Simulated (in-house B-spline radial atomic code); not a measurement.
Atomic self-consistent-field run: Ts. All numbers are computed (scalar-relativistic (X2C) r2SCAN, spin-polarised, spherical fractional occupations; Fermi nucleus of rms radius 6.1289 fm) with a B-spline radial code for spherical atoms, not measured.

Command:
```bash
python run_scf.py task.json out
```
Settings (nuclear radius in fm, mass in u):
```
Z                117
configuration    [Rn] 5f14 6d10 7s2 7p5
hamiltonian      x2c
method           r2scan
spin_polarised   True
nucleus          fermi
rms_radius       6.1289
atomic_mass      294.21084
speed_of_light   137.035999084
```

Output (hartree, bohr):
```
 radial grid: 76 intervals, B-splines of order 8, outer radius 50 bohr

 iter        energy (Eh)    residual
    1      -53046.195596    3.11e-01
    2      -53046.224559    3.42e-03
    3      -53046.224873    1.49e-03
    4      -53046.224878    6.50e-04
    5      -53046.224879    4.82e-05
    6      -53046.224879    3.49e-05
    7      -53046.224879    4.18e-06
    8      -53046.224879    1.33e-06
    9      -53046.224879    2.02e-07

 total energy                    -53046.22488
 kinetic                           79921.3175
 electron-nucleus                -150871.0643
 Hartree                           18690.5954
 exchange-correlation               -787.0735

 orbital      occ     eigenvalue          <r>       <r^2>       <1/r>       r_max
 1s up      1.000     -7933.7578   0.00789296 9.70294e-05     270.758    0.003466
 1s down    1.000     -7933.7571   0.00789296 9.70294e-05     270.758    0.003466
 2s up      1.000     -1652.7974    0.0364064  0.00165136     69.0177     0.03097
 2s down    1.000     -1652.7973    0.0364064  0.00165136     69.0177     0.03097
 2p up      3.000     -1223.8025    0.0378379  0.00178743     35.2608     0.02856
 2p down    3.000     -1223.8021    0.0378379  0.00178743     35.2608     0.02856
 3s up      1.000      -449.1351    0.0982328     0.01124     22.5562     0.09167
 3s down    1.000      -449.1349    0.0982329   0.0112401     22.5562     0.09167
 3p up      3.000      -334.9997     0.108352   0.0137827     13.8744      0.1004
 3p down    3.000      -334.9994     0.108352   0.0137827     13.8744      0.1004
 3d up      5.000      -262.4203     0.102435   0.0122656     11.7013     0.08461
 3d down    5.000      -262.4201     0.102435   0.0122656     11.7013     0.08461
 4s up      1.000      -132.0379      0.21124     0.05065     9.12769      0.2041
 4s down    1.000      -132.0374      0.21124   0.0506501     9.12767      0.2041
 4p up      3.000       -94.9512     0.238482   0.0648467     6.27303      0.2298
 4p down    3.000       -94.9508     0.238481   0.0648464     6.27303      0.2298
 4d up      5.000       -67.7850      0.24975   0.0717876     5.36259      0.2355
 4d down    5.000       -67.7846     0.249749    0.071787     5.36261      0.2355
 5s up      1.000       -36.1802     0.416298    0.194083     4.06786      0.4056
 5s down    1.000       -36.1790     0.416301    0.194086     4.06781      0.4056
 5p up      3.000       -23.6992     0.481586    0.260405      2.9793      0.4653
 5p down    3.000       -23.6983     0.481583      0.2604     2.97928      0.4654
 4f up      7.000       -45.1112     0.236513   0.0643406     4.93792      0.1978
 4f down    7.000       -45.1107     0.236512     0.06434     4.93793      0.1978
 5d up      5.000       -13.7339     0.544872    0.336039     2.48667      0.5148
 5d down    5.000       -13.7329     0.544851    0.336011     2.48675      0.5148
 6s up      1.000        -7.5764     0.827433    0.762526     1.81471      0.7886
 6s down    1.000        -7.5739     0.827566    0.762801     1.81447      0.7886
 6p up      3.000        -3.9426       1.0181     1.15756     1.32302      0.9476
 6p down    3.000        -3.9417      1.01817     1.15752     1.32265      0.9478
 5f up      7.000        -5.1736      0.62658    0.453209     2.06572      0.5565
 5f down    7.000        -5.1722     0.626552    0.453176     2.06583      0.5564
 6d up      5.000        -1.1562      1.35795     2.09723    0.959741       1.183
 6d down    5.000        -1.1525      1.35269     2.07829    0.962718       1.182
 7s up      1.000        -0.9176      1.89954     4.04936    0.708351       1.693
 7s down    1.000        -0.8983      1.88536     3.98918     0.71544       1.685
 7p up      3.000        -0.2508      2.79463     8.89533    0.453501       2.346
 7p down    2.000        -0.2224      2.82613     9.14324    0.450345       2.344
```


One-electron X2C: radii and densities carry no picture-change correction, so inner-shell <1/r> comes out high (for 1s by about 2 % at Z = 33, 5 % at 54, 10 % at 75, 30 % at 118) and <r> low.

Cost: the calculation behind this took 0.33 s of wall time on one thread (processor not recorded).
